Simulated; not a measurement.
Reactions of C$_{3}$H$_{7}$FN$_{2}$ (`CC(=N)C(N)F`).

Computed with an electronic-structure code on PBE0-D4/def2-TZVP structures; ΔE is electronic, products minus reactants. CCSD(T)/CBS is the MP2 limit (def2-TZVPP, def2-QZVPP) plus CCSD(T) − MP2 in def2-TZVPP, frozen cores. This one scheme is used for every species, atoms too. No spin–orbit coupling; open shells (•) take unrestricted orbitals. Spin–orbit coupling would lower the free atoms: a little for C, F. One conformer a species, not always the lowest.

| reaction | MP2/CBS(def2) (kJ/mol) |
| --- | --- |
| `CC(=N)C(N)F` + CH₃SH → `CSC(N)F` + `CC=N` | 21 |
| `CC(=N)C(N)F` + `[OH][AlH2]` → `N[CH](F)[AlH][OH]` + `CC=N` | 19 |
| `CC(=N)C(N)F` → 3 C• + F• + 7 H• + 2 N• | 5202 |
| `CC(=N)C(N)F` + H–F → `CC(=N)F` + `NCF` | 28 |
| `CC(=N)C(N)F` → `[CH]F` + `CC(=N)N` | 390 |
| `CC(=N)C(N)F` + `OBS` → `CC(=N)SBO` + `NCF` | 6 |
| `CC(=N)C(N)F` + H₂ → `CC(=N)CF` + NH₃ | -51 |

(1) Give the CCSD(T)/CBS values in the same order. (Best estimate.)

Largest T1 diagnostic: 0.018, for `[CH]F`.

Answers

(1) Computed: 23, 17, 5106, 22, 366, 12, -53 kJ/mol.

Wall-clock times of runs on species here (2 to 13 atoms): PBE0-D4/def2-TZVPP single point (16 runs), 0.05 to 3.8 s each; PBE0-D4/def2-TZVP vibrational analysis (12 runs), 0.15 s to 3.1 min each. They ran on 2 to 4 threads of various AMD EPYC, Arm Neoverse and Intel Xeon processors (where recorded). Some hosts were shared, and the program was a development build.
